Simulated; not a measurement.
Isomers of C3H6BFSi, relaxed with PBE0-D4/def2-TZVP; electronic energies, one conformer each and not always the lowest. Functionals use def2-TZVPP; CBS adds triple-zeta CCSD(T) − MP2 to the MP2 limit of def2-TZVPP and def2-QZVPP.

Question: Order them by energy at frozen-core CCSD(T)/CBS, lowest first. (Estimate.)
A. `C#C[SiH2]B(C)F`
B. `C=CC1[SiH2]B1F`
C. `CB1C=C(F)[SiH2]1`
D. `FC1=C[SiH2]BC1`
E. `C=C1[SiH2]CB1F`
F. `C=C=C([SiH3])BF`

Answer: E (0.0 kcal/mol), F (18.2 kcal/mol), A (19.2 kcal/mol), B (38.9 kcal/mol), D (45.5 kcal/mol), C (46.4 kcal/mol).

Question: How do B2PLYP, B3LYP-D4, PBE-D4, ωB97M-V place them (kcal/mol, against `C=C1[SiH2]CB1F`)? (Estimate.)

Answer: Computed: 
```tsv
isomer	B2PLYP	B3LYP-D4	PBE-D4	ωB97M-V
`C=CC1[SiH2]B1F`	38.3	37.6	34.5	39.8
`FC1=C[SiH2]BC1`	46.3	45.2	43.3	45.1
`C=C=C([SiH3])BF`	15.2	14.2	18.5	18.2
`CB1C=C(F)[SiH2]1`	46.0	45.3	41.5	45.5
`C#C[SiH2]B(C)F`	18.2	19.7	23.7	21.8
```

B3LYP here is the variant with VWN-RPA as its local correlation; programs differ in this.

Wall-clock times of runs on species here (12 atoms): PBE-D4/def2-TZVPP single point (6 runs), 2.5 to 3.3 s each; CCSD(T)/def2-TZVPP single point (6 runs), 3.6 to 4.9 min each. They ran on 4 threads of Arm Neoverse V1 or Arm Neoverse V2. The hosts were shared with other jobs. The program was a development build.
